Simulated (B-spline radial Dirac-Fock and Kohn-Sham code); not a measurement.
How the binding energies of Bk²⁷⁺ add up

System: berkelium as Bk²⁷⁺, [Xe] 4f14 5d2; nuclear rms radius 5.8153 fm (A = 247).

These are calculated numbers from an atomic code on a B-spline grid; the model is Dirac-Fock energy differences between relaxed states, corrected for Breit and QED terms. Correlation energy is missing from these numbers. Energies are counted from the vacuum level.

All terms are in eV, carry their sign (relaxation lowers the binding energy) and add up to the binding energy; ⟨r⟩ is the mean radius of the orbital in the initial state.

```tsv
subshell	−ε (Koopmans)	relaxation	Gaunt	retardation	QED	binding energy	⟨r⟩ (bohr)
K	133286.2	-95.75	-641.51	62.55	-309.88	132301.6	0.013
L1	26196.5	-51.97	-80.57	6.42	-53.13	26017.3	0.052
L2	25308.4	-58.15	-134.73	12.22	-5.59	25122.1	0.042
L3	20306.2	-51.01	-82.94	20.32	-7.26	20185.3	0.053
M1	7345.9	-24.73	-16.65	1.39	-12.49	7293.4	0.136
M2	6941.6	-26.40	-27.48	2.04	-1.70	6888.1	0.127
M3	5759.9	-22.66	-16.49	4.25	-2.00	5723.0	0.146
M4	5132.2	-26.38	-12.42	1.27	0.83	5095.5	0.126
M5	4901.5	-25.17	-8.85	1.38	0.27	4869.1	0.132
N1	2486.5	-7.12	-4.26	0.38	-3.41	2472.1	0.292
N2	2299.5	-7.34	-6.95	0.52	-0.39	2285.3	0.290
N3	1976.0	-5.73	-3.89	1.10	-0.49	1967.0	0.325
N4	1679.7	-6.18	-2.45	0.23	0.25	1671.5	0.320
N5	1620.5	-5.72	-1.57	0.27	0.11	1613.6	0.330
N6	1233.1	-6.66	-0.38	-0.04	0.24	1226.3	0.312
N7	1217.0	-6.41	0.03	-0.03	0.18	1210.8	0.317
O1	1067.7	-0.95	-1.29	0.12	-1.01	1064.6	0.576
O2	982.6	-0.97	-1.98	0.15	-0.10	979.7	0.589
O3	887.8	-0.72	-1.13	0.34	-0.13	886.1	0.646
O4,5	758.1	-0.60	-0.50	0.08	0.05	757.2	0.692
```

For the deepest level, K (1s), the Breit terms make up -0.438 % of the binding energy, QED -0.234 % and orbital relaxation -0.072 %.

Going to the tabulated ground configuration of the next ion removes an electron from O4,5 (5d), computed at 757.2 eV. NIST lists 768 ± 4 eV as the ionisation energy of this species (theoretical), +10.85 eV from the computed value. Where a p, d or f shell is open in either ion the computed value averages over both j values and all terms, while the table refers to the lowest levels; that difference holds spin-orbit splitting (largest in heavy or highly charged ions), term energies where several electrons share open shells, and correlation, and it can reach 10 % or more.
